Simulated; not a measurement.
Species: Rf II. Configuration: [Rn] 5f14 6d1 7s2 (the NIST ground configuration). All-electron calculation, Dirac Kohn-Sham, LDA (Slater exchange, Perdew-Wang correlation), spin-unpolarised, spherical densities, finite nucleus; open shells are shared between the two j in proportion to 2j + 1; Fermi nuclear charge, rms radius 5.95 fm (estimated from 0.836 A^(1/3) + 0.57 fm). Program: a radial shooting solver on a logarithmic mesh with Libxc functionals.

Normalised radial functions P(r) = r R(r) (large component), r in bohr:

| r | 5f5/2 |
|---|---|
| 0.001997 | 0.0000 |
| 0.002728 | 0.0000 |
| 0.003727 | 0.0000 |
| 0.005132 | 0.0000 |
| 0.007011 | 0.0001 |
| 0.009578 | 0.0003 |
| 0.01309 | 0.0010 |
| 0.01802 | 0.0029 |
| 0.02462 | 0.0079 |
| 0.03363 | 0.0211 |
| 0.04595 | 0.0525 |
| 0.06327 | 0.1225 |
| 0.08644 | 0.2480 |
| 0.1181 | 0.4278 |
| 0.1613 | 0.5909 |
| 0.2222 | 0.5719 |
| 0.3035 | 0.2164 |
| 0.4147 | -0.4113 |
| 0.5711 | -0.9807 |
| 0.7801 | -1.1268 |
| 1.066 | -0.8929 |
| 1.456 | -0.5353 |
| 2.005 | -0.2437 |
| 2.739 | -0.0857 |
| 3.742 | -0.0213 |
| 5.113 | -0.0032 |
| 7.041 | -0.0002 |
| 9.619 | 0.0000 |

5f5/2: eigenvalue -27.368 eV, 1 radial node at r = 0.341 bohr, <r> = 0.928 bohr, 90 % of the charge inside 1.46 bohr.

Time and hardware: the run behind this took 0.19 s on one thread of Arm Neoverse V2. The host was shared, so the time is rough.
